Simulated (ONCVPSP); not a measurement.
**Sn (Z = 50): ONCV pseudisation with PBE, scalar-relativistic reference atom.**

- Element: Sn (Z = 50)
- Generator: ONCVPSP 4.0.1
- Type: optimised norm-conserving Vanderbilt (ONCV)
- Functional: PBE
- Relativity: scalar-relativistic
- Frozen core: [Kr] 4d10
- Valence charge: 4
- Reference configuration: 5s2 5p2
- Partial waves: 5s: rc 1.50 bohr, ncon 4, nbas 7, qcut 4.7 1/bohr, 3 projectors, debl 0.5 Ha; 5p: rc 2.35 bohr, ncon 4, nbas 7, qcut 3.3 1/bohr, 2 projectors, debl 0.4 Ha; d scattering state at 0.05 Ha: rc 2.35 bohr, ncon 3, nbas 6, qcut 4.5 1/bohr, 2 projectors, debl 2.3 Ha
- Local potential: polynomial inside 1.35 bohr (lpopt 5, dvloc0 -1 Ha)
- Core correction: Teter function, fcfact 3.75, rcfact 1.8

All-electron outer shells of the reference configuration (PBE, scalar-relativistic, ld1.x):

```csv
shell,level (eV),outermost node (bohr),outermost maximum (bohr)
4p,-89.70,0.41,0.79
4d,-25.84,0.39,0.88
5s,-10.55,0.98,2.01
5p,-3.69,1.09,2.55
```

Task: Does this generation succeed?

Result: No. ONCVPSP 4.0.1 stopped with "optimize: ERROR ps0norm > uunorm, code will stop": the continuity conditions at rc already need more norm inside rc than the all-electron wave has, so norm conservation cannot be met. It happened in the s channel.

The ONCVPSP run behind this lasted 0.28 s of wall time on one thread (processor not recorded).
